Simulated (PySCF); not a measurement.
# Why did this PySCF run fail?

```python
from pyscf import gto, dft, tdscf

mol = gto.M(
    atom='Fr 0 0 0; Si 0 0 3.32',
    basis='crenbl',
    ecp={'Fr': 'crenbl', 'Si': 'crenbl'},
    charge=0,
    spin=3,
    verbose=4,
)
mf = dft.UKS(mol, xc='bp86')
mf = mf.density_fit(auxbasis='weigend')
mf.kernel()
td = tdscf.TDDFT(mf)
td.nstates = 5
td.kernel()
td.analyze(verbose=3)
mf.dip_moment()
print('orbital energies (hartree):', [e[max(0, n-3):n+3].round(4) for e, n in zip(mf.mo_energy, mol.nelec)])
```

```bash
$ OMP_NUM_THREADS=1 python input.py
```

The log, shortened:

```
[earlier lines left out]
    vj = ks.get_j(mol, _dm[0]+_dm[1], hermi)
         ^^^^^^^^^^^^^^^^^^^^^^^^^^^^^^^^^^^
  File "pyscf/scf/hf.py", line 2164, in get_j
    return self.get_jk(mol, dm, hermi, with_k=False, omega=omega)[0]
           ^^^^^^^^^^^^^^^^^^^^^^^^^^^^^^^^^^^^^^^^^^^^^^^^^^^^^^
  File "pyscf/df/df_jk.py", line 175, in get_jk
    vj, vk = self.with_df.get_jk(dm, hermi, with_j, with_dfk,
             ^^^^^^^^^^^^^^^^^^^^^^^^^^^^^^^^^^^^^^^^^^^^^^^^
  File "pyscf/df/df.py", line 263, in get_jk
    return df_jk.get_jk(self, dm, hermi, with_j, with_k, direct_scf_tol)
           ^^^^^^^^^^^^^^^^^^^^^^^^^^^^^^^^^^^^^^^^^^^^^^^^^^^^^^^^^^^^^
  File "pyscf/df/df_jk.py", line 285, in get_jk
    return get_j(dfobj, dm, hermi, direct_scf_tol), None
           ^^^^^^^^^^^^^^^^^^^^^^^^^^^^^^^^^^^^^^^
  File "pyscf/df/df_jk.py", line 423, in get_j
    dfobj.auxmol = auxmol = addons.make_auxmol(mol, dfobj.auxbasis)
                            ^^^^^^^^^^^^^^^^^^^^^^^^^^^^^^^^^^^^^^^
  File "pyscf/df/addons.py", line 276, in make_auxmol
    pmol._basis = pmol.format_basis(_basis)
                  ^^^^^^^^^^^^^^^^^^^^^^^^^
  File "pyscf/gto/mole.py", line 458, in format_basis
    _basis = basis_converter(symb, atom_basis)
             ^^^^^^^^^^^^^^^^^^^^^^^^^^^^^^^^^
  File "pyscf/gto/mole.py", line 493, in converter
    _basis = load(raw_basis, _std_symbol_without_ghost(symb))
             ^^^^^^^^^^^^^^^^^^^^^^^^^^^^^^^^^^^^^^^^^^^^^^^^
  File "pyscf/gto/mole.py", line 486, in load
    _basis = basis.load(basis_name, symb)
             ^^^^^^^^^^^^^^^^^^^^^^^^^^^^
  File "pyscf/gto/basis/__init__.py", line 740, in load
    raise BasisNotFoundError(
pyscf.lib.exceptions.BasisNotFoundError: Basis set not found for Fr in weigend
```

Problem. Which setting is at fault, why, and what does a mended input give?

Solution. The density fitting (weigend): this auxiliary basis does not cover every element. With this edit
```diff
- mf = mf.density_fit(auxbasis='weigend')
```
the run finishes: E(SCF) = -23.086970 Eh, 9 cycles, ⟨S²⟩ = 3.750, μz(SCF) = -8.80 D, first excitations without spin–orbit coupling 1.23, 1.23, 1.62, 2.40, 2.40 eV.

The bond length is a typed value, not an optimised one. No search for the lowest solution was made.
